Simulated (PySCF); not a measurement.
The aim was a calculation of C3H9ClOSi (SMILES CCO[SiH](C)Cl), singlet, geometry from GFN2-xTB with CASSCF(6,8)/STO-3G in PySCF.

Here is a job for PySCF.
```python
from pyscf import gto, scf, mcscf
import numpy

mol = gto.Mole()
mol.atom = '''
    Si   -0.845424   -0.005085   -0.250378
    C    -1.565482   -1.476982    0.712124
    Cl   -1.163950    1.713254    0.727841
    O     0.769911   -0.039119   -0.330793
    C     1.640115   -1.012949   -0.843201
    C     3.072746   -0.637868   -0.500119
    H    -1.437438    0.072558   -1.586659
    H    -2.635500   -1.372188    0.861645
    H    -1.107301   -1.566587    1.695139
    H    -1.401340   -2.414548    0.187171
    H     1.509743   -1.071757   -1.930323
    H     1.388920   -1.991090   -0.416726
    H     3.311664    0.334312   -0.922756
    H     3.757104   -1.380583   -0.900570
    H     3.193677   -0.584502    0.578601
'''
mol.basis = 'sto-3g'
mol.charge = 0
mol.spin = 0
mol.verbose = 4
mol.build()

mf = scf.RHF(mol)
mf.kernel()
mc = mcscf.CASSCF(mf, 8, 6)
mc.fix_spin_(ss=0.0)
mc.max_cycle_macro = 1
mc.kernel()
occ = numpy.linalg.eigvalsh(mc.fcisolver.make_rdm1(mc.ci, mc.ncas, mc.nelecas))[::-1]
ss = mc.fcisolver.spin_square(mc.ci, mc.ncas, mc.nelecas)[0]
print('natural occupations', occ.round(4), ' <S^2>', round(ss, 4))
```

The log (banner, timings and long lists left out):

```
max_cycle_macro = 1
max_cycle_micro = 4
conv_tol = 1e-07
conv_tol_grad = None
orbital rotation max_stepsize = 0.02
orbital rotation threshold for CI restart = 0.01
augmented hessian ah_max_cycle = 30
augmented hessian ah_conv_tol = 1e-12
augmented hessian ah_linear dependence = 1e-14
augmented hessian ah_level shift = 1e-08
augmented hessian ah_start_tol = 2.5
augmented hessian ah_start_cycle = 3
augmented hessian ah_grad_trust_region = 3
kf_trust_region = 3
kf_interval = 4
ci_response_space = 4
ci_grad_trust_region = 3
with_dep4 0
natorb = False
canonicalization = True
sorting_mo_energy = False
ao2mo_level = 2
internal_rotation = False
******** <class 'pyscf.fci.addons.SpinPenaltyFCISolver'> ********
max. cycles = 50
conv_tol = 1e-08
davidson only = True
linear dependence = 1e-12
level shift = 0.001
max iter space = 12
nroots = 1
pspace_size = 400
spin = None
CASCI E = -931.591398617304  S^2 = 0.0000000
Set conv_tol_grad to 0.000316228
macro iter   1 ( 21 JK    4 micro), CASSCF E = -931.600271739523  dE = -8.87312222e-03  S^2 = 0.0000000
               |grad[o]|=0.0133  |grad[c]|=0.0203  |ddm|=0.0237  |maxRot[o]|=0.194
1-step CASSCF not converged,   1 macro ( 21 JK   4 micro) steps
CASSCF canonicalization
Density matrix diagonal elements [1.99600761e+00 1.98806642e+00 1.99153798e+00 1.97768150e-03
 1.13655391e-02 4.57706926e-03 5.48735035e-03 9.80345550e-04]
CASSCF energy = -931.600271739523
CASCI E = -931.600271739523  E(CI) = -7.57600126686157  S^2 = 0.0000000
natural occupations [1.9973e+00 1.9910e+00 1.9876e+00 1.2200e-02 6.9000e-03 4.2000e-03
 4.0000e-04 3.0000e-04]  <S^2> 0.0
```

Problem. Find the mistake and give the fix.

Solution. max_cycle_macro is too small. The run doesn't converge: `1-step CASSCF not converged,   1 macro ( 21 JK   4 micro) steps`. Mend: leave the default.
```diff
 mc.fix_spin_(ss=0.0)
-mc.max_cycle_macro = 1
 mc.kernel()
```
The mended run converges to -931.63707 Eh.
